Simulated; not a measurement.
`OB[SiH2][ZnH]` + `CN[SiH3]` → `C[N]([SiH3])[ZnH]` + `OB[SiH3]` at 600 K and 1 bar (cleavage of the Zn–Si bond).

Program: an electronic-structure code. Geometries: PBE0-D4/def2-TZVP. ΔE: electronic, gas phase. CBS: MP2 limit from def2 TZ/QZ plus the TZ coupled-cluster correction, frozen cores. Scalar relativity is left out up to krypton. One conformer a species, not always the lowest.

```
            species  CCSD(T)/CBS energy (Eh)  H − E (kJ/mol)  S (J/(mol·K))
    `OB[SiH2][ZnH]`              -2170.45106           193.2          442.2
         `CN[SiH3]`               -386.04948           257.3          374.7
`C[N]([SiH3])[ZnH]`              -2164.42679           259.5          450.1
         `OB[SiH3]`               -392.07510           182.6          365.1
```

H − E and S are ideal-gas, rigid-rotor, harmonic terms from PBE0-D4/def2-TZVP, for one conformer and one mirror image of each species. 1 Eh = 2625.50 kJ/mol, R = 8.31446 J/(mol·K).

Question: By hand: ΔE, ΔH, ΔS and ΔG.

Answer: ΔE = (-2164.42679) + (-392.07510) − (-2170.45106) − (-386.04948) = -0.00135 Eh = -3.5 kJ/mol. Δ(H − E) = 259.5 + 182.6 − 193.2 − 257.3 = -8.4, so ΔH = -11.9 kJ/mol. ΔS = 450.1 + 365.1 − 442.2 − 374.7 = -1.7 J/(mol·K). ΔG = -11.9 − 600 × (-1.7)/1000 = -10.9 kJ/mol.

Question: By hand: the equilibrium constant, and the temperature at which ΔG would vanish if ΔH and ΔS stayed fixed.

Answer: log₁₀ K = −ΔG/(RT ln 10) = 0.9. ΔG = 0 at ΔH/ΔS = 7000 K, far beyond where these terms or the molecules hold.

The number of gas molecules stays the same, so ΔS is small and ΔH decides. A doubt of 5 kJ/mol in ΔE shifts log₁₀ K by 0.4 here. Other conformers and mirror images would add mixing entropy, several J/(mol·K) or more a flexible species. Modes under 60 cm⁻¹, often nearly free rotors, make the harmonic entropy too high. These are equilibria of isolated gas molecules and say nothing of rates. Largest T1 diagnostic: 0.016 (customary marks: 0.02 for closed shells, 0.045 for open ones).

Wall-clock times of runs on species here (8 to 11 atoms): PBE0-D4/def2-TZVP relaxation (4 runs), 19 to 33 s each; PBE0-D4/def2-TZVP vibrational analysis (4 runs), 57 s to 2.8 min each. They ran on 2 to 4 threads of Arm Neoverse V1 or Intel Xeon 6985P-C (where recorded). Some hosts were shared with other jobs. The program was a development build.
